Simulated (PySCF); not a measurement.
CH₆InNO₂, SMILES C[O][In]([NH2])[OH], singlet (CAM-B3LYP/def2-SVP optimised geometry):

```
11

In    -0.924    -0.279     0.000
O     -1.756    -2.077    -0.185
H     -2.711    -2.047    -0.323
O      1.058    -0.279     0.000
C      1.863    -1.424    -0.018
H      1.405    -2.285    -0.539
H      2.813    -1.196    -0.535
H      2.123    -1.762     1.004
N     -1.886     1.492     0.000
H     -1.343     2.285     0.332
H     -2.813     1.522     0.414
```

Method: CAM-B3LYP/def2-TZVP, def2 effective core potentials past Kr in PySCF.

What are the frontier orbital energies and the dipole moment?

HOMO-2 -9.23 eV, HOMO-1 -9.08 eV, HOMO -8.73 eV, LUMO -0.58 eV, LUMO+1 0.45 eV; dipole moment 2.46 D.

On the same geometry PBE/def2-TZVP, def2 effective core potentials past Kr (PySCF 2.14.0) gives HOMO-2 -6.32 eV, HOMO-1 -6.15 eV, HOMO -5.78 eV, LUMO -2.38 eV, LUMO+1 -0.98 eV; dipole moment 2.31 D.
